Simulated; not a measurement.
Sb III, configuration [Kr] 4d10 5s2 5p1. Method: scalar-relativistic Kohn-Sham, r2SCAN, spin-polarised, spherical densities, finite nucleus; open shells are filled with parallel spins first (spin-orbit coupling, left out, can overturn this in heavy ions); meta-GGA in the generalised Kohn-Sham scheme; Fermi nuclear charge, rms radius 4.6802 fm; computed with a radial shooting solver on a logarithmic mesh with Libxc functionals.

Unscreened Slater integrals over Kohn-Sham orbitals (cm^-1). They are taken over the spin-up orbitals.

\begin{tabular}{lr}
integral & value \\ \hline
F0(5p,5p) & 79762 \\
F2(5p,5p) & 43425 \\
F0(5p,5s) & 85662 \\
G1(5p,5s) & 57113 \\
F0(5p,4d) & 99379 \\
F2(5p,4d) & 27476 \\
G1(5p,4d) & 9299.6 \\
G3(5p,4d) & 8335.7 \\
F0(5p,4p) & 101210 \\
F2(5p,4p) & 22656 \\
G0(5p,4p) & 4359.5 \\
G2(5p,4p) & 5571.3 \\
F0(5s,5s) & 93664 \\
F0(5s,4d) & 114390 \\
G2(5s,4d) & 15089 \\
F0(5s,4p) & 117090 \\
G1(5s,4p) & 7793.4 \\
F0(4d,4d) & 193600 \\
F2(4d,4d) & 97526 \\
F4(4d,4d) & 64383 \\
F0(4d,4p) & 210070 \\
F2(4d,4p) & 106040 \\
G1(4d,4p) & 134690 \\
G3(4d,4p) & 83101 \\
F0(4p,4p) & 231360 \\
F2(4p,4p) & 121650 \\
\end{tabular}

Derived for the open shells (J is the average intra-shell exchange parameter used in DFT+U). 5p: J = F2/5 = 8685 cm^-1.

Timing: the run behind this took 0.29 s of wall time on one thread (processor not recorded).
